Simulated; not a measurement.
Results at the PBE0-D4/def2-TZVP geometry: HOMO energy (PBE/def2-TZVPP) -4.85 eV; LUMO energy (B3LYP/def2-TZVPP) -1.84 eV; size of the dipole moment (PBE/def2-TZVPP) 1.38 D.

Each molecule was computed in one conformer, which needn't be the lowest.

(1) Which molecule gave them?
A. `B1C=C[SiH2]1`
B. `[SiH3]O[SiH2]S`
C. `C[SiH2][B]1[O][AlH]1`
D. `C=[C]1[AlH][S]S1`

Answers

(1) C. The others give `C=[C]1[AlH][S]S1`: -5.03, -2.02, 2.02; `[SiH3]O[SiH2]S`: -6.55, -0.28, 0.65; `B1C=C[SiH2]1`: -6.49, -1.73, 1.18.

B3LYP here is the variant with VWN-RPA as its local correlation; programs differ in this.

Wall times of runs on species here: PBE0-D4/def2-TZVP vibrational analysis (3 runs), 98 s to 2.7 min each. They ran on 2 threads of various AMD EPYC, Arm Neoverse and Intel Xeon processors. Shared hosts; development build.
